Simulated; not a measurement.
**Ligand exchange: C3H9AlO + InH2(SH) → C3H9AlS + InH2(OH)**

Species: C3H9AlO `C[CH](C)[AlH][OH]`, singlet; InH2(SH), singlet; C3H9AlS `C[CH](C)[AlH][SH]`, singlet; InH2(OH), singlet. The partners trade OH for SH: Al–OH and In–SH bonds give way to Al–SH and In–OH.

Shapes, held fixed at every level: PBE0-D4/def2-TZVP. Flexible molecules stand in one conformer, not always the lowest. Programs: an electronic-structure code. The zero-point and thermal change to 298 K, harmonic and unscaled (PBE0-D4/def2-TZVP), is -0.4 kJ/mol.

```json
{"level": "HF/def2-SVP", "kind": "Hartree–Fock", "ΔH(298 K) (kJ/mol)": "+98.1", "less CCSD(T)/def2-TZVPP": "+18.1", "core time (sum over the molecules)": "–"}
{"level": "PBE-D4/def2-TZVPP", "kind": "GGA", "ΔH(298 K) (kJ/mol)": "+72.2", "less CCSD(T)/def2-TZVPP": "-7.8", "core time (sum over the molecules)": "29 s"}
{"level": "B3LYP-D4/def2-TZVPP", "kind": "global hybrid", "ΔH(298 K) (kJ/mol)": "+81.5", "less CCSD(T)/def2-TZVPP": "+1.5", "core time (sum over the molecules)": "58 s"}
{"level": "BHLYP-D4/def2-TZVPP", "kind": "global hybrid", "ΔH(298 K) (kJ/mol)": "+88.1", "less CCSD(T)/def2-TZVPP": "+8.1", "core time (sum over the molecules)": "37 s"}
{"level": "r2SCAN0-D4/def2-TZVPP", "kind": "global hybrid", "ΔH(298 K) (kJ/mol)": "+83.7", "less CCSD(T)/def2-TZVPP": "+3.7", "core time (sum over the molecules)": "58 s"}
{"level": "wB97M-V/def2-TZVPP", "kind": "range-separated hybrid", "ΔH(298 K) (kJ/mol)": "+81.3", "less CCSD(T)/def2-TZVPP": "+1.3", "core time (sum over the molecules)": "2 min"}
{"level": "wB97X-V/def2-TZVPP", "kind": "range-separated hybrid", "ΔH(298 K) (kJ/mol)": "+78.5", "less CCSD(T)/def2-TZVPP": "-1.5", "core time (sum over the molecules)": "89 s"}
{"level": "CCSD(T)/def2-TZVPP", "kind": "coupled cluster or CI", "ΔH(298 K) (kJ/mol)": "+80.0", "less CCSD(T)/def2-TZVPP": "0.0", "core time (sum over the molecules)": "75 min"}
```

The highest level, CCSD(T)/def2-TZVPP, gives ΔH(298 K) = +80.0 kJ/mol; the levels span +72.2 to +98.1. The column of differences is taken from that level and isn't an error. No measured value is set beside it here. For atoms past krypton def2 sets carry core potentials with scalar relativity. Correlated rows may include outer-core shells of In, which these sets cover unevenly. Core time is wall time times threads, on shared x86 and Arm servers, and rough.

Time and hardware: 36 timed runs behind this (inputs of 5 to 14 atoms) took 0.95 s to 15 min of wall time each (median 4.6 s), on 2 to 4 threads of various AMD EPYC and Arm Neoverse processors (where recorded). Of these: PBE-D4/def2-TZVPP single point (4 runs), 1 to 4 s each; r2SCAN0-D4/def2-TZVPP single point (4 runs), 1.6 to 8 s each; B3LYP-D4/def2-TZVPP single point (4 runs), 1.2 to 8 s each; wB97X-V/def2-TZVPP single point (4 runs), 2.6 to 12 s each; wB97M-V/def2-TZVPP single point (4 runs), 3.4 to 18 s each; PBE0-D4/def2-TZVP vibrational analysis (4 runs), 24 s to 4.6 min each. The times give a sense of scale, and aren't a controlled comparison. Some hosts were shared with other jobs. The program was a development build.
